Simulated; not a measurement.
Input:

```yaml
crystal:
  periodic: [false, false, false]
  atoms:
    - { symbol: B, position_ang: [0.002403, -0.224371, -0.022276] }
    - { symbol: H, position_ang: [-0.082586, -0.501364, 1.132759] }
    - { symbol: C, position_ang: [1.36085, -0.014537, -0.762545] }
    - { symbol: H, position_ang: [1.723452, -1.011981, -1.060427] }
    - { symbol: H, position_ang: [1.279423, 0.577092, -1.680076] }
    - { symbol: H, position_ang: [2.13665, 0.412341, -0.117183] }
    - { symbol: Cl, position_ang: [-1.519438, -0.308981, -0.942389] }
    - { symbol: "N", position_ang: [-0.264438, 2.238626, 1.173122] }
    - { symbol: H, position_ang: [-1.048283, 2.261132, 0.525665] }
    - { symbol: H, position_ang: [0.592771, 2.379812, 0.64505] }
    - { symbol: H, position_ang: [-0.231602, 1.300233, 1.6099] }
basis:
  gaussian: { orbitals: "6-31G*" }
hamiltonian:
  xc: b3lyp
  dispersion: d4
relax:
  f_tol: 0.03
  max_steps: 50
```

Run as:

```bash
$ dft run input.yaml --threads 1 --pin off --max-ram 2048MiB --backend cpu --events-out ev --progress --plain --runs-dir out
```

Hardware: 1 thread of Arm Neoverse V1 (shared host).

Question: Roughly how long does this run take, and how much memory?

Answer: 34 s, with a peak of 0.15 GiB, for 8 ionic steps.
